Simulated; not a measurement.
Task: Bh10+, configuration [Rn] 5f11. Method: non-relativistic Kohn-Sham, LDA (Slater exchange, Perdew-Wang correlation), spin-unpolarised, spherical densities, point nucleus; relativity is left out, which matters for an element this heavy; computed with a radial shooting solver on a logarithmic mesh with Libxc functionals. Some entries of the table are withheld. Estimate them.

orbital  occ.  eigenvalue (eV)  <r> (bohr)  <1/r> (bohr^-1)
1s          2        -137570.5     0.01412            106.4
2s          2        -24748.70         (1)            25.39
2p          6        -24074.99     0.04947              (2)
3s          2        -6683.965      0.1447            10.14
3p          6        -6342.085      0.1366            10.11
3d         10              (3)      0.1177            10.08
4s          2        -1950.748         (4)            4.730
4p          6        -1784.329      0.2978            4.665
4d         10        -1471.233      0.2894            4.539
4f         14        -1030.900         (5)            4.353
5s          2        -576.1163      0.5916            2.321
5p          6        -504.7428      0.6069            2.240
5d         10        -375.5473      0.6442            2.065
5f         11        -212.4198      0.7430            1.732
6s          2        -202.5403       1.187            1.104
6p          6        -177.2785       1.260            1.034

Result: 
(1) 2s <r> (bohr): 0.05878
(2) 2p <1/r> (bohr^-1): 25.45
(3) 3d eigenvalue (eV): -5701.018
(4) 4s <r> (bohr): 0.3007
(5) 4f <r> (bohr): 0.2684

Time and hardware: the run behind this took 0.18 s of wall time on one thread (processor not recorded).
